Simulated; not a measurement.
Reactions of C6H16N2 (`CCNCCNCC`).

Calculated with an electronic-structure code (gas phase, PBE0-D4/def2-TZVP geometries, no zero-point term in ΔE). CBS: MP2 limit from def2 TZ/QZ plus the TZ coupled-cluster correction, frozen cores. This one scheme is used for every species, atoms too. For atomizations the MP2-based limit and the directly extrapolated one differ by several kJ/mol either way, and by 10 to 25 for some Ge, Se and Sn compounds, so smaller differences from it don't rank the levels. DFT in def2-TZVPP. Open shells (•) are unrestricted, without spin–orbit coupling. Spin–orbit coupling would lower the free atoms: a little for C. One conformer a species, not always the lowest.

```
                           reaction  PBE-D4 (eV)  CCSD/CBS(def2) (eV)  CCSD(T)/CBS(def2) (eV)
   `CCNCCNCC` → 6 C• + 16 H• + 2 N•        97.90                94.59                   95.81
  `CCNCCNCC` + H₂ → `CCNCC` + `CCN`        -0.87                -0.93                   -0.88
`CCNCCNCC` + CH₄ → `CCNCC` + `CCNC`         0.08                 0.08                    0.10
`CCNCCNCC` + NH₃ → `CCNCN` + `CCNC`         0.22                 0.27                    0.29
  `CCNCCNCC` + H₂ → `CCNC` + `CCNC`        -0.59                -0.63                   -0.57
```

Largest T1 diagnostic: 0.009, for `CCNCCNCC`.

Wall-clock times of runs on species here (2 to 24 atoms): PBE-D4/def2-TZVPP single point (8 runs), 0.1 to 3.4 s each on 2 to 4 threads, plus one NVIDIA H100 GPU for one of the runs; PBE0-D4/def2-TZVP vibrational analysis (6 runs), 0.15 s to 4 min each on 2 to 4 threads. They ran on AMD EPYC 7R13 or Arm Neoverse V2 (where recorded). Some hosts and some GPUs were shared, and the program was a development build.
